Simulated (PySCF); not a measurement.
Isomers of C5H8F2O, one GFN2-xTB conformer each. Single-point energies are computed at PBE0/pcSseg-1 (PySCF, gas phase, no added dispersion term), electronic only.

```
                    SMILES  GFN2-xTB relative energy (kJ/mol)
         C=C[C@H](OC)C(F)F                              128.9
    CC[C@@]1(F)C[C@H](F)O1                               26.9
             CC(C)=COC(F)F                               48.9
             C=C(C)COC(F)F                               73.8
C[C@@H]1OC[C@H](F)[C@@H]1F                               11.8
       CC[C@@](C)(F)C(=O)F                               14.1
            CC(F)(F)OC1CC1                               25.8
           C=C[C@H](CF)OCF                              114.1
              FC(F)OC1CCC1                               29.1
           CC(C)(CF)C(=O)F                                0.0
```

Conformers: `[CH2:1]=[CH:2][C@H:3]([O:4][CH3:5])[CH:6]([F:7])[F:8]` with C1–C2–C3–O4 0°, C2–C3–O4–C5 160°, C2–C3–C6–F7 -163°; `[CH3:1][CH2:2][C@@:3]1([F:4])[CH2:5][C@H:6]([F:7])[O:8]1` with C1–C2–C3–F4 -62°; `[CH3:1][C:2]([CH3:3])=[CH:4][O:5][CH:6]([F:7])[F:8]` with C2–C4–O5–C6 -160°, C4–O5–C6–F7 -158°; `[CH2:1]=[C:2]([CH3:3])[CH2:4][O:5][CH:6]([F:7])[F:8]` with C1–C2–C4–O5 -117°, C2–C4–O5–C6 68°, C4–O5–C6–F7 79°; `[CH3:1][C@@H:2]1[O:3][CH2:4][C@H:5]([F:6])[C@@H:7]1[F:8]` with C1–C2–O3–C4 -82°, C2–O3–C4–C5 -24°, O3–C4–C5–F6 118°, C4–C5–C7–F8 145°; `[CH3:1][CH2:2][C@@:3]([CH3:4])([F:5])[C:6](=[O:7])[F:8]` with C1–C2–C3–C4 180°, C2–C3–C6–O7 67°; `[CH3:1][C:2]([F:3])([F:4])[O:5][CH:6]1[CH2:7][CH2:8]1` with C1–C2–O5–C6 -179°, C2–O5–C6–C7 -157°; `[CH2:1]=[CH:2][C@H:3]([CH2:4][F:5])[O:6][CH2:7][F:8]` with C1–C2–C3–C4 -100°, C2–C3–C4–F5 66°, C2–C3–O6–C7 -155°, C3–O6–C7–F8 -75°; `[F:1][CH:2]([F:3])[O:4][CH:5]1[CH2:6][CH2:7][CH2:8]1` with F1–C2–O4–C5 -166°, C2–O4–C5–C6 177°, O4–C5–C6–C7 130°, C5–C6–C7–C8 -11°, C6–C7–C8–C5 11°, O4–C5–C8–C7 -126°; `[CH3:1][C:2]([CH3:3])([CH2:4][F:5])[C:6](=[O:7])[F:8]` with C1–C2–C4–F5 61°, C1–C2–C6–O7 120°.

What does PBE0/pcSseg-1 give for the same structures?

| SMILES | PBE0/pcSseg-1 E (Eh) | PBE0/pcSseg-1 (kJ/mol) | GFN2-xTB (kJ/mol) | point group |
| --- | --- | --- | --- | --- |
| CC[C@@](C)(F)C(=O)F | -469.72613 | 0.0 | 14.1 | C1 |
| CC(C)(CF)C(=O)F | -469.72521 | 2.4 | 0.0 | Cs |
| CC[C@@]1(F)C[C@H](F)O1 | -469.69826 | 73.2 | 26.9 | C1 |
| CC(C)=COC(F)F | -469.69249 | 88.3 | 48.9 | C1 |
| CC(F)(F)OC1CC1 | -469.69138 | 91.2 | 25.8 | C1 |
| C[C@@H]1OC[C@H](F)[C@@H]1F | -469.68927 | 96.8 | 11.8 | C1 |
| C=C(C)COC(F)F | -469.68738 | 101.8 | 73.8 | C1 |
| FC(F)OC1CCC1 | -469.68639 | 104.3 | 29.1 | C1 |
| C=C[C@H](OC)C(F)F | -469.66392 | 163.3 | 128.9 | C1 |
| C=C[C@H](CF)OCF | -469.66059 | 172.1 | 114.1 | C1 |

GFN2-xTB puts CC(C)(CF)C(=O)F lowest instead; measured from each level's own lowest isomer, the values differ by up to 85.0 kJ/mol (C[C@@H]1OC[C@H](F)[C@@H]1F: 11.8 against 96.8). As drawn, the lowest has a C=O bond, which the highest lacks; the highest has a C=C bond outside aromatic rings, which the lowest lacks. Neighbours about 10 kJ/mol apart or less (CC[C@@](C)(F)C(=O)F and CC(C)(CF)C(=O)F; CC(C)=COC(F)F and CC(F)(F)OC1CC1; CC(F)(F)OC1CC1 and C[C@@H]1OC[C@H](F)[C@@H]1F; C[C@@H]1OC[C@H](F)[C@@H]1F and C=C(C)COC(F)F; others) can change places with a better method, another conformer or zero-point energy.

Which frontier levels, dipoles and rotational constants go with these structures?

| SMILES | HOMO (eV, PBE0/pcSseg-1) | LUMO (eV) | dipole (D) | A, B, C (MHz) |
| --- | --- | --- | --- | --- |
| CC[C@@](C)(F)C(=O)F | -9.00 | -0.69 | 2.73 | 2254, 1883, 1649 |
| CC(C)(CF)C(=O)F | -9.02 | -0.59 | 1.64 | 3161, 1480, 1295 |
| CC[C@@]1(F)C[C@H](F)O1 | -8.95 | 1.18 | 3.65 | 4517, 1300, 1250 |
| CC(C)=COC(F)F | -6.94 | 0.50 | 3.04 | 4641, 921.5, 876.4 |
| CC(F)(F)OC1CC1 | -8.12 | 1.69 | 1.17 | 4103, 1349, 1309 |
| C[C@@H]1OC[C@H](F)[C@@H]1F | -7.73 | 1.02 | 1.63 | 2467, 2270, 1644 |
| C=C(C)COC(F)F | -7.96 | -0.27 | 3.32 | 3464, 1220, 1100 |
| FC(F)OC1CCC1 | -8.44 | 1.08 | 3.09 | 5084, 1162, 1002 |
| C=C[C@H](OC)C(F)F | -7.69 | 0.14 | 1.33 | 2318, 1885, 1098 |
| C=C[C@H](CF)OCF | -7.94 | -0.04 | 1.80 | 2955, 1313, 977.2 |

As an exercise, what shares would exp(−E/RT) give at 500 K from these electronic energies alone (no entropy, no degeneracies)?

RT = 4.157 kJ/mol: CC[C@@](C)(F)C(=O)F 64.1 %, CC(C)(CF)C(=O)F 35.9 %, CC[C@@]1(F)C[C@H](F)O1 under 0.1 %, CC(C)=COC(F)F under 0.1 %, CC(F)(F)OC1CC1 under 0.1 %, C[C@@H]1OC[C@H](F)[C@@H]1F under 0.1 %, C=C(C)COC(F)F under 0.1 %, FC(F)OC1CCC1 under 0.1 %, C=C[C@H](OC)C(F)F under 0.1 %, C=C[C@H](CF)OCF under 0.1 %.

Cost: 10 timed runs behind this (PBE0/pcSseg-1 NMR shielding; inputs of 16 atoms) took 17 to 54 s of wall time each (median 28 s), on one thread of various Arm Neoverse processors (where recorded). Some hosts were shared, so the times are rough.
